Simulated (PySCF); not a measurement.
Bonds: Zr1-N2, Zr1-F13, Zr1-N14, Zr1-F25, Zr1-F26, Zr1-F27, N2-C3, N2-C7, C3-C4, C4-C5, C5-C6, C6-C7, N14-C15, N14-C19, C15-C16, C16-C17, C17-C18, C18-C19. C3 carries H8; C4 carries H9; C5 carries H10; C6 carries H11; C7 carries H12; C15 carries H20; C16 carries H21; C17 carries H22; C18 carries H23; C19 carries H24.

Geometry: PBE0-D3(BJ)/def2-SVP; GIAO shifts from PySCF, gas phase, scalar relativity only through the core potential, averaged over equivalent atoms.

At KT2/pcSseg-1 (def2-TZVP on Zr) (362 basis functions):
```csv
atoms,δ (ppm)
N2/N14,293.6
C3/C7/C15/C19,145.0
C5/C17,132.4
C4/C6/C16/C18,119.9
H8/H12/H20/H24,9.27
H10/H22,7.44
H9/H11/H21/H23,7.08
F13/F25,148.6
F26/F27,69.4
```

δ = σ(ref) − σ, references computed at the same level: NH3 for 15N (264.30 ppm); 13C (183.22 ppm), 1H (31.18 ppm) against TMS; 19F (138.57 ppm) against CFCl3.

Question: What do these become at PBE0/pcSseg-1 (def2-TZVP on Zr)?

Answer: 
| atoms | δ at PBE0/pcSseg-1 (def2-TZVP on Zr) | change |
| --- | --- | --- |
| N2/N14 | 311.5 | +17.9 |
| C3/C7/C15/C19 | 157.1 | +12.1 |
| C5/C17 | 145.1 | +12.7 |
| C4/C6/C16/C18 | 129.4 | +9.5 |
| H8/H12/H20/H24 | 9.60 | +0.33 |
| H10/H22 | 7.83 | +0.39 |
| H9/H11/H21/H23 | 7.40 | +0.32 |
| F13/F25 | 144.3 | -4.3 |
| F26/F27 | 70.7 | +1.3 |

Chemical shifts δ = σref − σ; 15N (265.67 ppm) against NH3; 13C (184.41 ppm), 1H (31.27 ppm) vs TMS; 19F (177.25 ppm) vs CFCl3, all at this level.

The largest change is at N2/N14 (nitrogen bonded to 2 C, Zr). Cost: 362 basis functions. The order of the carbon signals is the same at both levels.

Zr is described by an effective core potential, so it has no shielding of its own here; spin–orbit effects on the atoms bonded to it, which can be large, are absent, and the values of these neighbours are rough. Unscaled 19F shifts against computed CFCl3 carry errors that often reach 10 to 50 ppm. Experimental scales use liquid or dissolved standards, which lie at an offset from isolated NH3 (liquid NH3: subtract about 20 ppm). Unscaled 15N shifts of sp2 nitrogen often come out too high even then, by a few to some tens of ppm.

Wall time of the runs with 27 atoms in the input: KT2/pcSseg-1 Zr:def2-TZVP NMR shielding, 77 s; PBE0/pcSseg-1 Zr:def2-TZVP NMR shielding, 79 s. They ran on 2 threads of AMD EPYC 9R45. This isn't a like-for-like benchmark. The hosts were shared, so the times are rough.
